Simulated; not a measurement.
`C[CH](C)[GeH3]` and `CC(C)S` differ in one atom or group.

PBE0-D4/def2-TZVP geometries, multiplicity 1. Each molecule was computed in one conformer, which needn't be the lowest.

Scalar relativity is left out up to krypton.

| property | `C[CH](C)[GeH3]` |
| --- | --- |
| HOMO–LUMO gap (ωB97M-V/def2-TZVPP) / eV | 12.37 |
| HOMO energy (PBE/def2-TZVPP) / eV | -6.72 |
| size of the dipole moment (B3LYP/def2-TZVPP) / D | 0.89 |
| HOMO energy (B3LYP/def2-TZVPP) / eV | -7.72 |
| size of the dipole moment (PBE/def2-TZVPP) / D | 0.90 |
| HOMO–LUMO gap (B3LYP/def2-TZVPP) / eV | 8.20 |

Task: Give the same properties after the change, and the shifts. (An estimate is asked.)

Result: the program gave:
```
                                        property  `CC(C)S`  shift
         HOMO–LUMO gap (ωB97M-V/def2-TZVPP) / eV     11.22  -1.15
               HOMO energy (PBE/def2-TZVPP) / eV     -5.48   1.24
size of the dipole moment (B3LYP/def2-TZVPP) / D      1.62   0.73
             HOMO energy (B3LYP/def2-TZVPP) / eV     -6.49   1.23
  size of the dipole moment (PBE/def2-TZVPP) / D      1.62   0.72
           HOMO–LUMO gap (B3LYP/def2-TZVPP) / eV      6.74  -1.46
```

With PBE0 the HOMO rises by 1.19 eV and the LUMO falls by 0.23 eV, so the gap narrows by about 1.42 eV. PBE moves the HOMO by 1.24 eV and ωB97M-V by 1.10 eV. The zero-point energy changes by -35.2 kJ/mol with -6 modes. Dipoles are sizes alone; their direction can turn.

B3LYP here is the variant with VWN-RPA as its local correlation; programs differ in this.

Positive LUMOs are unbound, so they and the gaps depend on the basis.

Wall times of runs on species here (12 to 14 atoms): PBE0-D4/def2-TZVPP single point (2 runs), 1.8 to 10 s each; B97M-V/def2-TZVPP single point (2 runs), 4.6 to 25 s each; wB97M-V/def2-TZVPP single point (2 runs), 6 to 37 s each; PBE0-D4/def2-TZVP relaxation (2 runs), 10 to 56 s each; PBE0-D4/def2-TZVP vibrational analysis (2 runs), 93 s to 12 min each. They ran on 2 to 4 threads (processor not recorded). The program was a development build.
